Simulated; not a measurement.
The numbers below are computed, except where a source is named.
Ionisation ladder of dubnium, from Db I to Db X. Each ion is in the ground configuration listed by NIST, and IE = E(next ion) - E(this ion). Code: a radial shooting solver on a logarithmic mesh with Libxc functionals. Model: Dirac Kohn-Sham, PBEsol, spin-unpolarised, spherical densities, finite nucleus; open shells fill j = l - 1/2 first; Fermi nuclear charge, rms radius 5.96 fm (estimated from 0.836 A^(1/3) + 0.57 fm).

| species | configuration | E (hartree) | IE, Delta-SCF (eV) | -e(HOMO) (eV) | HOMO | <r> HOMO (bohr) | IE, NIST (eV) | kind | error (eV) |
|---|---|---|---|---|---|---|---|---|---|
| Db I | [Rn] 5f14 6d3 7s2 | -39710.1733 | 7.108 | 3.250 | 6d3/2 | 2.46 | 6.8 | theory | +0.308 |
| Db II | [Rn] 5f14 6d2 7s2 | -39709.9121 | 16.822 | 11.257 | 6d3/2 | 2.21 | 14 | theory | +2.822 |
| Db III | [Rn] 5f14 6d2 7s1 | -39709.2939 | 24.278 | 19.332 | 6d3/2 | 2.10 | 23 | theory | +1.178 |
| Db IV | [Rn] 5f14 6d2 | -39708.4017 | 33.452 | 28.029 | 6d3/2 | 2.01 | 33 | theory | +0.452 |
| Db V | [Rn] 5f14 6d1 | -39707.1724 | 44.836 | 39.016 | 6d3/2 | 1.90 | 43 | theory | +1.836 |
| Db VI | [Rn] 5f14 | -39705.5247 | 84.791 | 74.700 | 5f7/2 | 0.901 | 86 | theory | -1.209 |
| Db VII | [Rn] 5f13 | -39702.4087 | 105.68 | 95.062 | 5f7/2 | 0.879 | 99 | theory | +6.8 |
| Db VIII | [Rn] 5f12 | -39698.5252 | 127.55 | 116.46 | 5f7/2 | 0.860 | 126 | theory | +1.5 |
| Db IX | [Rn] 5f11 | -39693.8378 | 150.33 | 136.11 | 6p3/2 | 1.32 | 145 | theory | +5.2 |
| Db X | [Rn] 5f10 | -39688.3132 | 173.97 | 154.91 | 6p3/2 | 1.29 | 172 | theory | +2.0 |

Reference values: NIST Atomic Spectra Database (exp. = measured, semi-emp. = semi-empirical, theory = theoretical value adopted there). Errors are taken from the NIST values before rounding. The ionisation energy per charge of the ion left behind rises most, in proportion, at Db VI ([Rn] 5f14), from 8.967 to 14.132 eV. Spin polarisation and multiplet splitting are left out, so open shells lie too high by an amount that depends on their filling.

Beside tabulated values, note that spin-unpolarised runs miss the spin-polarisation part of the exchange energy of open shells.

Run times: 11 timed runs behind this took 0.17 to 3.7 s of wall time each (median 0.18 s), on one thread (processor not recorded).
